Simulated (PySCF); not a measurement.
C4H7B.
SMILES: `B[C@H]1[C@H]2C[C@@H]12`

The closed-shell SCF was solved with PySCF and density fitting under several settings on one GFN2-xTB geometry (grid level 2 and gas phase unless stated).

```csv
settings,basis functions,SCF cycles,E (Eh),HOMO (eV),LUMO (eV),dipole (D)
PBE0/pcSseg-1,120,12,-181.1244,-7.13,-1.23,1.49
PBE0/def2-SVPD,156,12,-181.0280,-7.14,-1.25,1.46
```

Q: Estimate the rows for these settings: (1) B3LYP/def2-SVPD; (2) PBE0/def2-TZVPP, energy threshold 1e-08 Eh, damping 0.1 at the start, DIIS from the seventh cycle.

A: 
```
                                                                                         settings  basis functions  SCF cycles     E (Eh)  HOMO (eV)  LUMO (eV)  dipole (D)
                                                                                  B3LYP/def2-SVPD              156          12  -181.2579      -6.95      -1.49        1.45
PBE0/def2-TZVPP, energy threshold 1e-08 Eh, damping 0.1 at the start, DIIS from the seventh cycle              253          12  -181.2122      -7.09      -1.26        1.45
```

Q: Over all rows, what range does the HOMO–LUMO gap span?

A: From 5.46 eV (B3LYP/def2-SVPD) to 5.90 eV (PBE0/pcSseg-1). The functional of the narrowest has 20 % exact exchange, that of the widest 25 % exact exchange.

Q: And the dipole moment?

A: From 1.45 D to 1.49 D; the largest is 1.03 times the smallest, and the median is 1.46 D.

Q: Compare two rows with the functional PBE0: PBE0/def2-TZVPP, energy threshold 1e-08 Eh, damping 0.1 at the start, DIIS from the seventh cycle and PBE0/pcSseg-1. Which energy is lower, and by how much?

A: PBE0/def2-TZVPP, energy threshold 1e-08 Eh, damping 0.1 at the start, DIIS from the seventh cycle (253 functions) lies 0.0878 Eh or 55 kcal/mol below PBE0/pcSseg-1 (120 functions).

Cycle counts include a coarse-grid stage where the run had one.

One conformer stands for the species.

Wall-clock times with 12 atoms in the input: B3LYP/def2-SVPD NMR shielding, 12 s; TDDFT PBE0/def2-SVPD, 16 s; PBE0/pcSseg-1 NMR shielding, 16 s; PBE0/def2-TZVPP indirect spin-spin coupling, 34 s. They ran on one thread of various Arm Neoverse processors. Each time covers all that its run computed. The hosts were shared with other jobs, which can slow a run.
